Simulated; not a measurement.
Species: Md XXXI. Configuration: [Xe] 4f14 5d3.

Calculated with a radial shooting solver on a logarithmic mesh with Libxc functionals: scalar-relativistic Kohn-Sham, PBEsol, spin-polarised, spherical densities, finite nucleus; open shells are filled with parallel spins first (spin-orbit coupling, left out, can overturn this in heavy ions); Fermi nuclear charge, rms radius 5.89 fm (estimated from 0.836 A^(1/3) + 0.57 fm).

Energy parts (eV):
part                       energy
total                  -958419.78
kinetic                1179748.01
electron-nucleus      -2411031.31
Hartree                 286920.79
exchange-correlation    -14057.27

Orbitals (lengths in bohr, moments of r in powers of bohr):
orbital  occ.  eigenvalue (eV)  <1/r>
1s up       1        -147043.3  146.7
1s down     1        -147043.3  146.7
2s up       1        -29240.89  34.65
2s down     1        -29239.79  34.65
2p up       3        -23573.94  27.27
2p down     3        -23572.95  27.27
3s up       1        -8235.282  12.65
3s down     1        -8234.732  12.65
3p up       3        -6693.741  10.61
3p down     3        -6693.157  10.61
3d up       5        -5546.579  9.724
3d down     5        -5545.701  9.723
4s up       1        -2817.122  5.577
4s down     1        -2816.092  5.576
4p up       3        -2311.645  4.779
4p down     3        -2310.657  4.779
4d up       5        -1872.306  4.321
4d down     5        -1871.125  4.322
4f up       7        -1434.281  3.997
4f down     7        -1433.073  3.999
5s up       1        -1247.004  2.719
5s down     1        -1242.078  2.727
5p up       3        -1067.851  2.380
5p down     3        -1062.162  2.385
5d up       3        -896.6820  2.135
5d down     0        -890.7613  2.137
6s up       0        -701.7291  1.579
6s down     0        -697.9249  1.571
6p up       0        -621.7477  1.417
6p down     0        -618.5594  1.412

The highest occupied level is 5d up at -896.68 eV. The density falls to 0.001 e/bohr^3 at r = 1.43 bohr.

The calculation behind this needed 0.27 s of wall time on one thread (processor not recorded).
